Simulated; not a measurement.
The numbers below are computed, except where a source is named.
Ne8+, 2 electrons, occupied as 1s1.75 2s0.25 (fractional occupations, a model configuration). Code: a radial shooting solver on a logarithmic mesh with Libxc functionals. Model: non-relativistic Kohn-Sham, PBEsol, spin-unpolarised, spherical densities, point nucleus.

Radial electron density D(r) = 4 pi r^2 rho(r):

```
   r/bohr * D(r) (the largest magnitude, 9.2, reaches the edge; | marks zero)
 0.008642 |  *
  0.01081 |   *
  0.01342 |     *
  0.01665 |       *
  0.02067 |          *
  0.02586 |               *
  0.03209 |                     *
  0.03983 |                            *
  0.04983 |                                    *
  0.06185 |                                            *
  0.07676 |                                                  *
  0.09603 |                                                      *
   0.1192 |                                                     *
   0.1479 |                                              *
   0.1836 |                                   *
   0.2297 |                      *
    0.285 |            *
   0.3538 |     *
   0.4426 |   *
   0.5493 |  *
   0.6817 | *
   0.8529 |*
    1.059 |*
    1.314 *
     1.63 *
     2.04 *
```

D(r) has 1 maximum, at r = 0.102 bohr.

Run time: the run behind this took 0.04 s of wall time on one thread (processor not recorded).
